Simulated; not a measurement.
Reactions of GeH14Si5 (`[SiH3][SiH2][SiH2][GeH2][SiH2][SiH3]`).

Program: an electronic-structure code. Geometries: PBE0-D4/def2-TZVP. ΔE: electronic, gas phase. CBS: MP2 limit from def2 TZ/QZ plus the TZ coupled-cluster correction, frozen cores. This one scheme is used for every species. Elements past krypton have def2 core potentials. For Ge, Sn outer-core shells are correlated without core-valence functions, which leaves a few kJ/mol of doubt a bond. Scalar relativity is left out up to krypton. One conformer a species, not always the lowest.

Problem. Order these by ΔE at CCSD(T)/CBS, lowest first. (An estimate is asked.)
A. `[SiH3][SiH2][SiH2][GeH2][SiH2][SiH3]` + GeH₄ → `[SiH3][SiH2][SiH2][GeH2][SiH2][GeH3]` + SiH₄
B. `[SiH3][SiH2][SiH2][GeH2][SiH2][SiH3]` + `CC(N)N` → `CC(N)N[SiH3]` + `[SiH3][SiH2][GeH2][SiH2][SiH3]`
C. `[SiH3][SiH2][SiH2][GeH2][SiH2][SiH3]` + `OBF` → `FBO[SiH2][SiH3]` + `[SiH3][SiH2][SiH2][GeH3]`
D. `[SiH3][SiH2][SiH2][GeH2][SiH2][SiH3]` + `[OH][SnH3]` → `[SiH3][SiH2][O][SnH3]` + `[SiH3][SiH2][SiH2][GeH3]`
E. `[SiH3][SiH2][SiH2][GeH2][SiH2][SiH3]` + HCl → `[SiH3][SiH2]Cl` + `[SiH3][SiH2][SiH2][GeH3]`
F. `[SiH3][SiH2][SiH2][GeH2][SiH2][SiH3]` + GeH₄ → `[SiH3][SiH2][SiH2][GeH3]` + `[SiH3][SiH2][GeH3]`
G. `[SiH3][SiH2][SiH2][GeH2][SiH2][SiH3]` + `BCCl` → `BC([SiH3])Cl` + `[SiH3][SiH2][GeH2][SiH2][SiH3]`
H. `[SiH3][SiH2][SiH2][GeH2][SiH2][SiH3]` + H–F → `[F][GeH2][SiH2][SiH3]` + `[SiH3][SiH2][SiH3]`

Solution. D (-0.68 eV), E (-0.57 eV), C (-0.45 eV), B (-0.34 eV), A (-0.17 eV), H (-0.08 eV), G (+0.03 eV), F (+0.11 eV).

Largest T1 diagnostic: 0.014, for `[SiH3][SiH2][O][SnH3]`.

Wall-clock times of runs on species here (2 to 20 atoms): PBE0-D4/def2-TZVP relaxation (20 runs), 0.65 to 69 s each on 2 to 8 threads, plus one NVIDIA H100 GPU for 3 of the runs; PBE0-D4/def2-TZVP vibrational analysis (13 runs), 1.2 s to 4.4 min each on 2 to 8 threads. They ran on various AMD EPYC, Arm Neoverse and Intel Xeon processors (where recorded). Some hosts and some GPUs were shared with other jobs. The program was a development build.
